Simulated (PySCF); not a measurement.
## Telling isomers of C6H7O3P apart by NMR

Computed data (PySCF 2.14): σ from GIAO-PBE0/pcSseg-1, coordinates at the GFN2-xTB level. Single conformer, one averaged value for each set of equivalent atoms, no relativistic terms, in vacuum.

Referencing at the same level of theory: 1H and 13C vs TMS. Splittings of carbon signals by F and P are missing where no couplings were computed. Where no couplings were computed, multiplicities follow the n + 1 count of equivalent neighbours, and m marks all less simple cases (inequivalent or close neighbours, rings, F or P nearby). Shifts are as computed. Against solution values, carbons near 30 ppm lie about +3 ppm off and those near 130 ppm about +5 ppm. Of 1211 compounds with measured shifts, 218 miss one by over three times the rms of a fit or turn the order of signals round; such compounds aren't used in these exercises. OH and NH positions are gas-phase values without hydrogen bonding to other molecules.

(1) Tabulate the signals of `C=C[P@](=O)(O)c1ccoc1`, `COC(=O)c1pcoc1C`, `COC(=O)c1cpc(C)o1`, `COC(=O)c1coc(C)p1`, `COC(=O)c1occ(C)p1`, `COC(=O)c1ocpc1C` and their relative energies.

(2) What is the quickest way to tell C=C[P@](=O)(O)c1ccoc1 from COC(=O)c1cpc(C)o1?

(3) What is the quickest way to tell COC(=O)c1coc(C)p1 from COC(=O)c1occ(C)p1?

(4) What is the quickest way to tell C=C[P@](=O)(O)c1ccoc1 from COC(=O)c1coc(C)p1?

Answers

(1) 
```tsv
SMILES	carbon types	δC	δH	E rel. (kcal/mol)
C=C[P@](=O)(O)c1ccoc1	1×C 4×CH 1×CH2	153.3, 148.5, 141.2, 139.0, 126.9, 117.4	7.86 (m, 1H), 7.57 (m, 1H), 6.82 (m, 1H), 6.74 (m, 1H), 6.59 (m, 1H), 6.42 (m, 1H), 2.83 (br s, 1H)	0.0
COC(=O)c1pcoc1C	3×C 1×CH 2×CH3	187.3, 173.7, 172.0, 133.4, 53.3, 18.9	8.61 (m, 1H), 4.05 (s, 3H), 2.96 (s, 3H)	2.8
COC(=O)c1cpc(C)o1	3×C 1×CH 2×CH3	209.8, 163.2, 157.5, 147.0, 51.0, 22.5	8.45 (m, 1H), 4.25 (s, 3H), 2.87 (m, 3H)	4.6
COC(=O)c1coc(C)p1	3×C 1×CH 2×CH3	208.1, 168.8, 156.6, 144.6, 50.0, 21.4	8.56 (m, 1H), 4.24 (s, 3H), 2.94 (m, 3H)	5.4
COC(=O)c1occ(C)p1	3×C 1×CH 2×CH3	191.8, 165.2, 155.7, 152.8, 51.9, 14.8	8.08 (m, 1H), 4.11 (s, 3H), 2.57 (m, 3H)	8.6
COC(=O)c1ocpc1C	3×C 1×CH 2×CH3	190.5, 165.8, 164.9, 152.7, 53.4, 18.4	8.83 (m, 1H), 4.10 (s, 3H), 2.93 (m, 3H)	7.1
```

Energies are electronic energies at PBE0/pcSseg-1 on these geometries, without zero-point or thermal terms, each for the one conformer computed, which needn't be the lowest.

(2) Both give the same number of carbon signals, but DEPT or the intensities differ. The first has a terminal =CH2 carbon at 139.0 ppm, the second a substituted aromatic carbon next to the ring oxygen (C) at 209.8 ppm. Their most deshielded carbons lie at 153.3 and 209.8 ppm. In the proton spectra the most deshielded non-exchanging signals are 7.86 (m, 1H) and 8.45 (m, 1H).

(3) Both give the same number of carbon signals, with the same numbers of each carbon type, so the positions decide. The first has a substituted aromatic carbon next to the ring oxygen (C) at 208.1 ppm, the second a substituted aromatic carbon next to the ring oxygen (C) at 191.8 ppm. In the proton spectra the most deshielded non-exchanging signals are 8.56 (m, 1H) and 8.08 (m, 1H).

(4) Both give the same number of carbon signals, but DEPT or the intensities differ. The first has a terminal =CH2 carbon at 139.0 ppm, the second a substituted aromatic carbon next to the ring oxygen (C) at 208.1 ppm. Their most deshielded carbons lie at 153.3 and 208.1 ppm. In the proton spectra the most deshielded non-exchanging signals are 7.86 (m, 1H) and 8.56 (m, 1H).

Run times: 6 timed runs behind this (PBE0/pcSseg-1 NMR shielding; inputs of 17 atoms) took 35 to 96 s of wall time each (median 43 s), on one thread of various AMD EPYC, Arm Neoverse and Intel Xeon processors (where recorded). Some hosts were shared with other jobs.
